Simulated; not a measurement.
Someone proposes this structure and relaxes it. [disilazane]+ (intended: bonds 1 H–N, 6 H–Si, 2 N–Si), reference geometry (rough parent molecule geometry).

```xyz
10

Si     1.5056    -0.2734     0.3625
N      0.0713    -0.1020    -0.5914
Si    -1.5227     0.3758    -0.1147
H      2.5999    -0.4186    -0.5979
H      1.6281     0.9379     1.1690
H      1.4494    -1.4502     1.2392
H      0.1006    -0.6061    -1.4630
H     -2.2031    -0.6672     0.6635
H     -2.2477     0.6206    -1.3619
H     -1.3814     1.5831     0.6947
```
Charge +1, spin multiplicity 2.

The numbers are results of PBE0/def2-TZVP, unrestricted, not measurements.

After 15 energy evaluations the energy has fallen by 37.35 kJ/mol and the intended bonds are there. The end point (C2v): probably a shallow saddle point (51i cm⁻¹; another run reaches a lower structure with the same bonds). The lowest imaginary mode moves mainly H9, H4, H6, H8, H10. The symmetry of the start probably held the run here.
Pushed off the saddle, the structure relaxes by a further 0.24 kJ/mol and now the bonds are those of the previous point (now against before: another conformation, H–Si–N–Si torsions 16/103/140° against 0/122°). The end point (C2): minimum.

Final geometry:
```xyz
10

Si     1.5812    -0.2439     0.4104
N     -0.0380    -0.4570    -0.3809
Si    -1.5588     0.5136    -0.1860
H      2.3446     0.3866    -0.7000
H      1.3399     0.6494     1.5564
H      2.0395    -1.6124     0.7239
H     -0.1034    -1.2425    -1.0336
H     -2.3438    -0.3869     0.7007
H     -2.1229     0.6221    -1.5465
H     -1.1385     1.7710     0.4557
```

At the end point <S²> = 0.76. Bonds are judged by distance (1.2 times the sum of covalent radii, 1.32 for bridging hydrogen, 1.5 where pieces are held stiffly; atoms across a flat four-ring of two O, N, S or halogen bridges, and doubly bridged s-block atoms, are not joined).
